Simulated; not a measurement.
Reactions of FH3OSn (`[OH][SnH2][F]`).

Program: an electronic-structure code. Geometries: PBE0-D4/def2-TZVP. ΔE: electronic, gas phase. CCSD(T)/CBS adds triple-zeta CCSD(T) − MP2 to the extrapolated MP2 energy (def2 sets, frozen cores). This one scheme is used for every species. DFT in def2-TZVPP. Open shells (•) are unrestricted, without spin–orbit coupling. Elements past krypton have def2 core potentials. For Se, Sn outer-core shells are correlated without core-valence functions, which leaves a few kJ/mol of doubt a bond. Scalar relativity is left out up to krypton. One conformer a species, not always the lowest.

```
                                            reaction  RPA@PBE/def2-TZVPP (kJ/mol)
            `[OH][SnH2][F]` + H₂ → `[F][SnH3]` + H₂O                            6
    `[OH][SnH2][F]` + H₂Se → `[OH][SnH2][SeH]` + H–F                          -14
`[OH][SnH2][F]` + `[SiH3]`• → `[OH][SnH][F]`• + SiH₄                          -75
      `[OH][SnH2][F]` + H₂S → `[OH][SnH2][SH]` + H–F                            1
`[OH][SnH2][F]` + acetylene → `C#[C][SnH2][F]` + H₂O                            2
     `[OH][SnH2][F]` + CH₃OH → `C[O][SnH2][F]` + H₂O                            1
      `[OH][SnH2][F]` + HCl → `[OH][SnH2][Cl]` + H–F                          -28
```

Task: Give the CCSD(T)/CBS values in the same order. (Estimate.)

Result: the program gave: 11, -25, -76, -6, 8, -2, -36 kJ/mol.

Largest T1 diagnostic: 0.018, for `[OH][SnH][F]`•.

Wall times of runs on species here (2 to 9 atoms): PBE0-D4/def2-TZVPP single point (18 runs), 0.05 to 4.6 s each; PBE0-D4/def2-TZVP vibrational analysis (18 runs), 0.15 s to 3.2 min each. They ran on 2 to 4 threads of various AMD EPYC and Arm Neoverse processors (where recorded). Some hosts were shared with other jobs. The program was a development build.
